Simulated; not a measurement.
Te+, configuration [Kr] 4d10 5s1.5 5p3 6s0.5 (fractional occupations, a model configuration).

Method: scalar-relativistic Kohn-Sham, PBE, spin-polarised, spherical densities, finite nucleus; open shells are filled with parallel spins first (spin-orbit coupling, left out, can overturn this in heavy ions); Fermi nuclear charge, rms radius 4.7423 fm; computed with a radial shooting solver on a logarithmic mesh with Libxc functionals.

Energy parts (hartree):
| part | energy |
|---|---|
| total | -6793.66178 |
| kinetic | 7117.65668 |
| electron-nucleus | -16412.44811 |
| Hartree | 2676.36667 |
| exchange-correlation | -175.23702 |

Orbitals (lengths in bohr, moments of r in powers of bohr; <r^-3> diverges for s and p1/2; r(90%) holds 90 % of the orbital's charge):
| orbital | occ. | eigenvalue (hartree) | <1/r> | r(90%) | <r^2> | <r^-3> |
|---|---|---|---|---|---|---|
| 1s up | 1 | -1162.704 | 55.57 | 0.0500 | 0.001048 | - |
| 1s down | 1 | -1162.700 | 55.57 | 0.0500 | 0.001048 | - |
| 2s up | 1 | -178.6690 | 12.72 | 0.185 | 0.01694 | - |
| 2s down | 1 | -178.6670 | 12.72 | 0.185 | 0.01694 | - |
| 2p up | 3 | -160.4402 | 12.19 | 0.170 | 0.01340 | 5395 |
| 2p down | 3 | -160.4368 | 12.18 | 0.170 | 0.01340 | 5395 |
| 3s up | 1 | -35.90281 | 4.545 | 0.473 | 0.1186 | - |
| 3s down | 1 | -35.89883 | 4.545 | 0.473 | 0.1186 | - |
| 3p up | 3 | -29.97655 | 4.323 | 0.481 | 0.1190 | 1021 |
| 3p down | 3 | -29.97211 | 4.323 | 0.481 | 0.1189 | 1021 |
| 3d up | 5 | -21.01465 | 4.088 | 0.467 | 0.1043 | 140.6 |
| 3d down | 5 | -21.01050 | 4.088 | 0.466 | 0.1043 | 140.6 |
| 4s up | 1 | -6.47460 | 1.822 | 1.10 | 0.6609 | - |
| 4s down | 1 | -6.46491 | 1.822 | 1.10 | 0.6601 | - |
| 4p up | 3 | -4.63835 | 1.663 | 1.20 | 0.7694 | 194.1 |
| 4p down | 3 | -4.62769 | 1.665 | 1.20 | 0.7665 | 194.3 |
| 4d up | 5 | -1.96609 | 1.367 | 1.49 | 1.113 | 19.51 |
| 4d down | 5 | -1.94671 | 1.376 | 1.47 | 1.089 | 19.75 |
| 5s up | 1 | -0.97848 | 0.6457 | 2.90 | 4.519 | - |
| 5s down | 0.5 | -0.87605 | 0.6535 | 2.90 | 4.493 | - |
| 5p up | 3 | -0.60805 | 0.5344 | 3.51 | 6.487 | 20.09 |
| 5p down | 0 | -0.50266 | 0.5301 | 3.60 | 6.716 | 19.97 |
| 6s up | 0.5 | -0.22500 | 0.2489 | 7.36 | 29.28 | - |
| 5d up | 0 | -0.19703 | 0.3185 | 6.18 | 18.74 | 0.9564 |
| 6p up | 0 | -0.15240 | 0.1965 | 9.21 | 46.05 | 2.790 |

The highest occupied level is 6s up at -6.123 eV. The configuration is held as typed, so some empty levels lie below it. The density falls to 0.001 e/bohr^3 at r = 4.48 bohr. Spin moment in Bohr magnetons: 4. Summed over all electrons, <r^2> = 59.91 bohr^2, which gives a Langevin (diamagnetic) susceptibility term of -47.5 x 10^-6 cm^3/mol. The spin density at the nucleus is 36.39 e/bohr^3 (1s -0.25, 2s 0.19, 3s 0.07, 4s 0.19, 5s 31.14, 6s 5.05).

Timing: the run behind this took 0.2 s of wall time on one thread (processor not recorded).
